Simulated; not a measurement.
Starting geometry of a relaxation: C2H8FSi2 (charge +1), drawn as C[SiH+][SiH2]CF.

```xyz
13

C      2.3083     0.2141     0.0103
Si     0.8193    -0.9000     0.1712
Si    -0.9626     0.1019    -0.7270
C     -2.4551     0.4676     0.3317
F      2.5661     0.4507    -1.3263
H      2.1073     1.1763     0.5245
H      3.1878    -0.2768     0.4748
H      0.5603    -1.1671     1.5937
H      1.0759    -2.1672    -0.5288
H     -0.9560     0.4805    -2.1475
H     -2.2700     0.1133     1.3665
H     -3.3404    -0.0546    -0.0855
H     -2.6408     1.5611     0.3425
```
Charge +1, spin multiplicity 1.

Task: Describe the outcome of relaxing it with PBE-D3(BJ)/def2-TZVP, restricted as run.

Result: After 27 energy evaluations the energy has fallen by 21.8 kcal/mol and it rearranges, SMILES C[Si@H]1[F+]C[SiH2]1. Against the intended bonding: Newly counted as bonds: Si3–F5 (3.60 → 1.89 Å). The end point (C1): minimum.

Final geometry:
```xyz
13

C      1.9091     0.2263     0.1556
Si     0.9293    -1.4295     0.3635
Si    -0.6619    -0.0630    -0.6942
C     -2.0883     0.7472     0.1420
F      0.7868     1.1238    -0.4734
H      2.1785     0.8004     1.0484
H      2.6921     0.2745    -0.6088
H      0.6803    -1.7438     1.7939
H      1.5178    -2.5289    -0.4427
H     -0.7346    -0.1134    -2.1790
H     -1.9247     0.8860     1.2186
H     -2.9750     0.1041     0.0070
H     -2.3093     1.7162    -0.3309
```

Another start of this set ends 51.7 kcal/mol lower at this level (bonds 5 C–H, 3 C–Si, 1 F–Si, 4 H–Si, 1 Si–Si; C1). Bonds are judged by distance (1.2 times the sum of covalent radii, 1.32 for bridging hydrogen, 1.5 where pieces are held stiffly; atoms across a flat four-ring of two O, N, S or halogen bridges, and doubly bridged s-block atoms, are not joined).
